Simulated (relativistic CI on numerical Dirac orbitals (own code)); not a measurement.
# One change at a time: Fr27+

Base calculation: Dirac-Coulomb-Breit CI, orbitals from a KLI potential per configuration, model QED (radiative potential, 1s self-energy scaled to tabulated hydrogen-like ionisation energies), unscaled Slater integrals.

CI space (outside the closed core [Kr]): 4d10 4f14, 4d10 4f13 5s, 4d10 4f12 5s2, 4d10 4f13 5p, 4d10 4f12 5s 5p, 4d10 4f12 5p2, 4d10 4f12 5s 5d, 4d10 4f13 5d, 4d10 4f12 5p 5d, 4d9 4f13 5s2, 4d9 4f14 5s, 4d10 4f13 5f, 4d9 4f13 5s 5p, 4d10 4f13 6s, 4d10 4f12 5d2, 4d10 4f13 6p. Levels of other configurations are missing.

Variants: (1) configuration mixing switched off; (2) one mean potential for all configurations. Shifts of the energy above 4d10 4f14 1S_0, in cm⁻¹, for the lowest level and the first level of each name with at least 55 % of one term (blank where a level changes its place among those of its configuration and J or its character, or is not in the variant):

| Level | Base | Δ(1) | Δ(2) |
| --- | --- | --- | --- |
| 4d10 4f14 1S_0 | 0 | 0 | 0 |
| 4d10 4f13 5s 3F°_4 | 777116 | -866 | -9087 |
| 4d10 4f13 5s 3F°_2 | 840215 | -865 | -9091 |
| 4d10 4f13 5p 3D_3 | 1248285 | +853 | -9101 |
| 4d10 4f13 5p 3G_3 | 1313166 | -839 | -9049 |
| 4d10 4f12 5s2 3H_6 | 1608415 | +11870 | +4024 |
| 4d10 4f12 5s2 3F_4 | 1621263 | +12016 | +3820 |
| 4d10 4f13 5p 3G_5 | 1655811 | -1040 | -8956 |
| 4d10 4f12 5s2 3H_5 | 1667874 | +11805 | +4900 |
| 4d10 4f13 5p 3F_4 | 1678666 | -808 | -8909 |
| 4d10 4f12 5s2 3F_3 | 1685112 | +12119 | +4719 |
| 4d10 4f13 5p 3D_1 | 1706607 | +1619 | -8922 |
| 4d10 4f12 5s2 3P_0 | 1720593 | +13321 | +3164 |
| 4d10 4f12 5s2 3P_2 | 1720770 | +12753 | +4403 |
| 4d10 4f12 5s2 1I_6 | 1733188 | +12620 | +4191 |
| 4d10 4f12 5s2 3H_4 | 1738218 | +11766 | +5700 |
| 4d10 4f12 5s2 3P_1 | 1746401 | +13240 | +4099 |
| 4d10 4f12 5s2 1S_0 | 1871826 | +13349 | +3984 |

At this charge transitions that keep the count of f electrons are usually good to a few per cent. Terms inside the open d or f shell come out 10 to 20 % too wide with unscaled integrals. Levels that differ in their count of f electrons can be misplaced by several ten thousand cm⁻¹, since the correlation energy of f electrons is missing or only estimated; rates across such gaps can be off by orders of magnitude.

Ionisation energy from one configuration of each of the two ions, the ground ones as tabulated or assumed: base 960.007 eV. The NIST ASD value (theoretical) is 910 ± 50 eV. The gap of more than 2 % comes from missing correlation, or from a tabulated value that is itself an estimate.

LS names give the leading component of a level, which can be under half, so a name can repeat, a term be missing and a line seem to break the LS rules.

Timing: 3 timed runs behind this took 1.2 to 1.8 s of wall time each, on one thread (processor not recorded).
